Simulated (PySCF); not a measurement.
boron monoxide dimer (B$_{2}$O$_{2}$), singlet, at a GFN2-xTB geometry.

PySCF was given this input:
```python
from pyscf import gto, scf
from pyscf.geomopt import geometric_solver
from pyscf.hessian import thermo

mol = gto.M(
    atom='''
O    -0.000000   -0.000000   -1.997368
B    -0.000000   -0.000000   -0.809403
B     0.000000    0.000000    0.809403
O     0.000000    0.000000    1.997368
''',
    basis='3-21g',
    charge=0,
    spin=0,
    verbose=3,
)

def method(m):
    mf = scf.RHF(m)
    return mf

conv, mol_eq = geometric_solver.kernel(method(mol), maxsteps=100, convergence_set='GAU_TIGHT')
print('optimisation converged:', conv)
print(mol_eq.tostring(format='xyz'))
mf = method(mol_eq)
mf.kernel()
hess = mf.Hessian().kernel()
freq = thermo.harmonic_analysis(mf.mol, hess)
print('frequencies / cm-1', freq['freq_wavenumber'].round(1))
th = thermo.thermo(mf, freq['freq_au'], 298.15, 101325)
thermo.dump_thermo(mf.mol, th)
```

Task: What does this run give for the dipole moment, harmonic frequencies (imaginary ones negative), total energy at the end of the optimisation, HOMO-LUMO gap?

Result: 
- dipole moment = 0.00 D
- harmonic frequencies (imaginary ones negative) = 263, 263, 607, 607, 658, 2046, 2274 cm⁻¹
- total energy at the end of the optimisation = -198.0848 Eh
- HOMO-LUMO gap = 16.09 eV
